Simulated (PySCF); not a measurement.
Run record: geometry optimisation, `O=c1c(F)c1I`.

Computed with PBE0-D3(BJ)/def2-SVP geometry optimisation, gas phase, def2 core potentials past Kr (PySCF 2.14.0). Start geometry: GFN2-xTB. A driver script takes a list of jobs; this job's settings line and coordinates (Å) are shown.

Input:
```
{"job": {"xc": "PBE0", "basis": "def2-SVP", "d3": "d3bj", "grid": 1, "maxiter": 30, "shake": 0.01, "kind": "geom"}, "charge": 0, "multiplicity": 1}
O     -1.151630    -1.846020     0.011520
C     -0.590450    -0.800060    -0.002250
C     -0.538730     0.633460    -0.034340
F     -1.042120     1.824840    -0.062380
C      0.647780    -0.034980    -0.000530
I      2.699300     0.192730     0.043310
```

Output:
```
step   0  E = -586.47529199  max force = 0.026021
step   1  E = -586.46354819  max force = 0.038811
step   2  E = -586.47216574  max force = 0.023409
step   3  E = -586.47574002  max force = 0.006914
step   4  E = -586.47619049  max force = 0.001633
step   5  E = -586.47621424  max force = 0.000624
step   6  E = -586.47621946  max force = 0.000568
step   7  E = -586.47622285  max force = 0.000516
step   8  E = -586.47622358  max force = 0.000344
optimisation converged
```

Energies in Eh; «max force» is the largest Cartesian gradient component in Eh/bohr.

**Question.** At which steps does the energy rise by more than 1e-5 Eh?

**Answer.** At step 1 (+11.74 mEh).

**Question.** Give the first gradient maximum in eV/Å.

**Answer.** With 1 Eh/bohr = 51.422 eV/Å, 1.338 eV/Å.

In short: final energy -586.47622 Eh after 8 steps; dipole 2.92 D.

**Question.** How long does this job take on Intel Xeon Platinum 8488C, one thread, shared host? And the peak memory of the process?

**Answer.** About 37 s, with 0.41 GiB resident at the peak, the Python interpreter and its libraries included.
Labels such as C1 count atoms from 1, the log's own numbers from 0.
